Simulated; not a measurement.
The numbers below are computed, except where a source is named.
Species: At I. Configuration: [Hg] 6p5. Code: a radial shooting solver on a logarithmic mesh with Libxc functionals. Model: Dirac Kohn-Sham, LDA (Slater exchange, Perdew-Wang correlation), spin-unpolarised, spherical densities, finite nucleus; open shells fill j = l - 1/2 first; Fermi nuclear charge, rms radius 5.5391 fm.

Radial electron density D(r) = 4 pi r^2 rho(r):

r (bohr)  D(r) (e/bohr)
0.003727          75.48
0.004409          87.54
0.005215          99.46
0.006169          110.4
0.007298          119.2
0.008633          124.9
0.01021           126.8
0.01208           124.8
0.01418           120.3
0.01677           114.9
0.01984           111.9
0.02347           114.4
0.02776           124.0
0.03284           138.8
0.03884           153.5
0.04595           161.0
0.05436           156.7
0.0643            143.3
0.07606           130.7
0.08998           129.8
0.1064            141.6
0.1249            152.5
0.1478            147.3
0.1748            122.7
0.2068            96.75
0.2446            89.69
0.2893            99.69
0.3422            105.0
0.4049            90.58
0.4789            64.14
0.5665            42.67
0.6702            32.85
0.7928            29.02
0.9378            24.33
1.101             18.13
1.302             12.11
1.54              8.098
1.822             5.788
2.155             4.255
2.549             2.965
3.016             1.850
3.567             1.004
4.22             0.4638
4.992            0.1781
5.905           0.05520
6.985           0.01336
8.197          0.002657
9.697         0.0003553

D(r) has 4 maxima, at r = 0.0101, 0.0471, 0.131, 0.331 bohr, and minima at 0.0202, 0.0837, 0.237 bohr, inside which lie 2.04, 11.02, 30.15 electrons.

The calculation behind this needed 0.19 s of wall time on one thread (processor not recorded).
